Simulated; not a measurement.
Calculated with an electronic-structure code (gas phase, PBE0-D4/def2-TZVP geometries, no zero-point term in ΔE). CBS: MP2 limit from def2 TZ/QZ plus the TZ coupled-cluster correction, frozen cores. This one scheme is used for every species. DFT in def2-TZVPP. Each species was taken in one conformer, which may not be the lowest.

Consider the cleavage of the Si–B bond: `CB[SiH2]S` + `[OH][AlH2]` → `[AlH2][O][SiH2]S` + `BC`.

(1) Is it downhill or uphill in electronic energy at CCSD(T)/CBS, and by how much? (Best estimate.)

(2) What do these levels give: LDA (SPW92), revPBE-D4, BLYP-D4, BLYP, LC-ωPBE, CCSD/CBS(def2)? (An estimate is asked.)

Largest T1 diagnostic among the species: 0.012.

Results:

(1) Computed: Downhill: ΔE = -136.1 kJ/mol.

(2) The program gave: LDA (SPW92) -112.4, revPBE-D4 -112.0, BLYP-D4 -129.9, BLYP -131.1, LC-ωPBE -128.9, CCSD/CBS(def2) -139.5 kJ/mol.

Leaving LDA and LC-ωPBE aside and taking each functional with its dispersion term where it has one, the values, not all of them listed here, spread over 37.3 kJ/mol, from BHLYP-D4 to revPBE-D4. From BLYP to BHLYP (50 % exact exchange), in def2-TZVPP and without D4, ΔE moves by −18.4 kJ/mol.

Wall times of runs on species here (5 to 11 atoms): revPBE-D4/def2-TZVPP single point (4 runs), 0.5 to 2.6 s each; PBE0-D4/def2-TZVP vibrational analysis (4 runs), 22 s to 2.7 min each. They ran on 2 threads of Arm Neoverse V2 (where recorded). Some hosts were shared, so the times are rough. The program was a development build.
